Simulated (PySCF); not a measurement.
# Molecular orbitals of InAt

r²SCANh at R = 2.882 Å; In cc-pVDZ-PP with ECP28, At cc-pVDZ-PP with ECP60; scalar-relativistic core potentials (PySCF 2.14). State: ¹Σ⁺ (singlet), closed shell. Only the outer orbitals are listed, counted within each symmetry, core potentials removing the inner ones.

| orbital | occ. | ε (eV) | on In (%) | main shells (%) |
| --- | --- | --- | --- | --- |
| 8σ | 2 | -9.89 | 76 | 75 In s, 22 At p |
| 5π | 2 | -6.42 | 6 | 94 At p |
| 5π | 2 | -6.42 | 6 | 94 At p |
| 9σ | 2 | -6.34 | 42 | 58 At p, 21 In s, 20 In p |
| 6π | 0 | -2.23 | 94 | 94 In p |
| 6π | 0 | -2.23 | 94 | 94 In p |
| 10σ | 0 | -0.48 | 86 | 82 In p, 15 At p |

Q: Which are the highest filled and the lowest empty level, where do they sit, and how wide is the gap?

A: Highest filled 9σ at -6.34 eV (in %: 58 At p, 21 In s, 20 In p); lowest empty 6π at -2.23 eV (in %: 94 In p); the gap at r²SCANh is 4.11 eV.

* bond order (Mayer): 1.10
* ⟨S²⟩: 0.000
* charge on In (Mulliken, basis-dependent): 0.35
* charge on In (Löwdin, basis-dependent): 0.20
* dipole moment (positive dipole means In(−)At(+)): -3.41 D

These are scalar-relativistic numbers at best; spin–orbit coupling would shift them, the dissociation energy most.
